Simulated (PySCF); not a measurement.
# GeH2: 4 charge schemes on one density

Species: GeH₂.
Structure used (PBE0-D3(BJ)/def2-SVP), in Å, numbered top down from 1:
```
atom  x, y, z in Å
Ge1    0.0048   -0.0086   -0.7484
H2     1.1334   -0.0182    0.3818
H3    -1.1383    0.0267    0.3666
```

Density: PBE0/pcSseg-1 (pcSseg-2 on Ge) (PySCF); schemes: Mulliken, IAO, Hirshfeld and ESP-fitted. Isolated species at its PBE0-D3(BJ)/def2-SVP geometry, gas phase. The calculation is non-relativistic, for germanium too.

Problem. Give the atomic charges in each scheme.

Solution. In e:

```
atom              environment  Mulliken     IAO  Hirshfeld  ESP-fitted
 Ge1  germanium bonded to 2 H    +0.026  +0.203     +0.238      +0.084
  H2          hydrogen on Ge1    -0.013  -0.101     -0.119      -0.042
  H3          hydrogen on Ge1    -0.013  -0.101     -0.119      -0.042
```

Mean size of the charges over all atoms: Hirshfeld 0.159 e, IAO 0.135 e, ESP-fitted 0.056 e, Mulliken 0.018 e. Each set sums to the total charge, 0, to within 0.001 e. The IAO scheme projects the occupied orbitals on a minimal set of polarised atomic orbitals and counts the electrons in each atom's part of it.

Lowest charge. All schemes agree: Mulliken H2 and H3 (-0.013); IAO H2 and H3 (-0.101); Hirshfeld H2 and H3 (-0.119); ESP-fitted H2 and H3 (-0.042).

Highest charge. All schemes agree: Mulliken Ge1 (+0.026); IAO Ge1 (+0.203); Hirshfeld Ge1 (+0.238); ESP-fitted Ge1 (+0.084).

Problem. Sum the charges by element, for elements with more than one atom.

Solution. 
```json
{"element": "H", "atoms": "2", "Mulliken": "-0.027", "IAO": "-0.203", "Hirshfeld": "-0.238", "ESP-fitted": "-0.084"}
```

Problem. How many electrons does the Mulliken scheme count on Ge1?

Solution. Z − q = 32 − (+0.026) = 31.974.

The PBE0/pcSseg-1 Ge:pcSseg-2 NMR shielding run behind this (3 atoms in its input) took 1.9 s of wall time on one thread (processor not recorded).
